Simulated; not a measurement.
The fermium ion Fm+, configuration [Rn] 5f12 7s1. Method: Dirac Kohn-Sham, RPBE, spin-unpolarised, spherical densities, finite nucleus; open shells are shared between the two j in proportion to 2j + 1; Fermi nuclear charge, rms radius 5.89 fm (estimated from 0.836 A^(1/3) + 0.57 fm); computed with a radial shooting solver on a logarithmic mesh with Libxc functionals.

Normalised radial functions P(r) = r R(r) (large component), r in bohr:

r,6s1/2,6p3/2,5f5/2
0.0009488,0.0865,0.0015,0.0000
0.001307,0.1027,0.0026,0.0000
0.001785,0.1191,0.0045,0.0000
0.002458,0.1347,0.0079,0.0000
0.003385,0.1457,0.0137,0.0000
0.004662,0.1472,0.0233,0.0000
0.00642,0.1319,0.0385,0.0001
0.008842,0.0917,0.0614,0.0002
0.01208,0.0233,0.0919,0.0005
0.01663,-0.0729,0.1289,0.0016
0.02291,-0.1709,0.1602,0.0046
0.03155,-0.2174,0.1623,0.0127
0.04344,-0.1460,0.1029,0.0333
0.05983,0.0596,-0.0316,0.0805
0.08174,0.2701,-0.1821,0.1708
0.1126,0.2476,-0.2145,0.3182
0.155,-0.1139,-0.0103,0.4823
0.2135,-0.4174,0.2735,0.5398
0.294,-0.1157,0.2353,0.3297
0.4048,0.5026,-0.2038,-0.1757
0.5575,0.4337,-0.4624,-0.7424
0.7616,-0.4131,-0.0741,-1.0248
1.049,-1.0509,0.6037,-0.9354
1.444,-0.9036,0.9041,-0.6469
1.989,-0.4220,0.7097,-0.3615
2.739,-0.1095,0.3493,-0.1661
3.772,-0.0143,0.1068,-0.0614
5.154,-0.0008,0.0191,-0.0175
7.097,0.0000,0.0015,-0.0031
9.774,0.0000,0.0000,-0.0003

6s1/2: eigenvalue -66.203 eV, 5 radial nodes at r = 0.0131, 0.0553, 0.143, 0.311, 0.664 bohr, <r> = 1.26 bohr, 90 % of the charge inside 1.79 bohr. 6p3/2: eigenvalue -28.470 eV, 4 radial nodes at r = 0.0561, 0.157, 0.355, 0.789 bohr, <r> = 1.69 bohr, 90 % of the charge inside 2.46 bohr. 5f5/2: eigenvalue -12.690 eV, 1 radial node at r = 0.367 bohr, <r> = 1.10 bohr, 90 % of the charge inside 1.77 bohr.

Run time: the run behind this took 0.23 s of wall time on one thread (processor not recorded).
